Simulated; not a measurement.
Species: Md IX. Configuration: [Rn] 5f7.

Method: scalar-relativistic Kohn-Sham, PBEsol, spin-polarised, spherical densities, finite nucleus; open shells are filled with parallel spins first (spin-orbit coupling, left out, can overturn this in heavy ions); Fermi nuclear charge, rms radius 5.89 fm (estimated from 0.836 A^(1/3) + 0.57 fm); computed with a radial shooting solver on a logarithmic mesh with Libxc functionals.

Energy parts (hartree):
part                       energy
total                 -35583.7889
kinetic                43720.1858
electron-nucleus      -91359.4135
Hartree                12602.8951
exchange-correlation    -547.4563

Orbitals (lengths in bohr, moments of r in powers of bohr):
| orbital | occ. | eigenvalue (hartree) | <1/r> |
|---|---|---|---|
| 1s up | 1 | -5376.465 | 146.7 |
| 1s down | 1 | -5376.465 | 146.7 |
| 2s up | 1 | -1047.353 | 34.65 |
| 2s down | 1 | -1047.350 | 34.65 |
| 2p up | 3 | -839.0931 | 27.26 |
| 2p down | 3 | -839.0907 | 27.26 |
| 3s up | 1 | -275.8931 | 12.63 |
| 3s down | 1 | -275.8437 | 12.64 |
| 3p up | 3 | -219.2841 | 10.60 |
| 3p down | 3 | -219.2314 | 10.60 |
| 3d up | 5 | -177.0420 | 9.711 |
| 3d down | 5 | -176.9996 | 9.712 |
| 4s up | 1 | -77.62717 | 5.544 |
| 4s down | 1 | -77.59445 | 5.543 |
| 4p up | 3 | -59.19771 | 4.741 |
| 4p down | 3 | -59.16920 | 4.740 |
| 4d up | 5 | -43.10676 | 4.274 |
| 4d down | 5 | -43.07464 | 4.274 |
| 4f up | 7 | -26.95351 | 3.936 |
| 4f down | 7 | -26.90484 | 3.936 |
| 5s up | 1 | -21.80406 | 2.579 |
| 5s down | 1 | -21.65657 | 2.588 |
| 5p up | 3 | -15.83479 | 2.192 |
| 5p down | 3 | -15.65291 | 2.200 |
| 5d up | 5 | -10.22237 | 1.865 |
| 5d down | 5 | -10.02043 | 1.870 |
| 5f up | 7 | -4.94253 | 1.440 |
| 5f down | 0 | -4.74614 | 1.431 |
| 6s up | 1 | -6.72538 | 1.189 |
| 6s down | 1 | -6.57146 | 1.174 |
| 6p up | 3 | -5.02742 | 0.9836 |
| 6p down | 3 | -4.91916 | 0.9677 |

The highest occupied level is 6p down at -133.86 eV. The density falls to 0.001 e/bohr^3 at r = 2.74 bohr. For comparison, the ionisation energy in NIST's Atomic Spectra Database is 144 eV (theoretical). In exact Kohn-Sham theory the highest level is minus the ionisation energy, but local and semilocal functionals leave it too shallow, through self-interaction and a potential that decays too fast; potentials with the right tail come closer. Spin moment in Bohr magnetons: 7. The spin density at the nucleus is -30.2 e/bohr^3 (1s 0.1, 2s -8.7, 3s -49.4, 4s 41.6, 5s -152.0, 6s 138.3).

The calculation behind this took 0.32 s on one thread (processor not recorded).
